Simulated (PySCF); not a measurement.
## How methods differ on the ionisation energy of Ac⁷³⁺

Ac⁷³⁺ [Ne] 3s2 3p4 [3p1/2^2 3p3/2^2, M_J = 2] → Ac⁷⁴⁺ [Ne] 3s2 3p3 [3p1/2^2 3p3/2^1, M_J = 3/2], as a difference of total energies. Calculation: PySCF 2.14, in an uncontracted even-tempered set (17 s from 28 bohr⁻², ratio 2.4; 15 p from 36 bohr⁻², ratio 2.4; 4 d from 120 bohr⁻², ratio 2.6; 4 f from 180 bohr⁻², ratio 2.6); the two-component X2C-1e Hamiltonian. Correlated levels: 1s2 frozen; the 50 highest virtual spinors dropped. "Screened" scales the spin-orbit matrix elements by Boettger's factors to mimic the two-electron term; Breit and QED terms are absent.

```tsv
method	ionisation energy (eV)
GHF (spin-free)	9515.6
GMP2 (spin-free)	9517.2
GHF (screened spin-orbit)	9296.1
GMP2 (screened spin-orbit)	9296.8
```

Breit and QED terms and the two-electron picture change are absent.

The spin-free rows relax to the high-spin LS determinant and lack the spin-orbit shift.

The labels give the starting determinants; with spin-orbit coupling the two ends relaxed to ⟨J²⟩ = 6.00, ⟨L²⟩ = 3.38, ⟨S²⟩ = 1.44 and ⟨J²⟩ = 3.75, ⟨L²⟩ = 2.68, ⟨S²⟩ = 1.50.

For comparison: 9290 ± 90 eV (theoretical estimate listed by NIST; NIST Atomic Spectra Database, ionization energies).
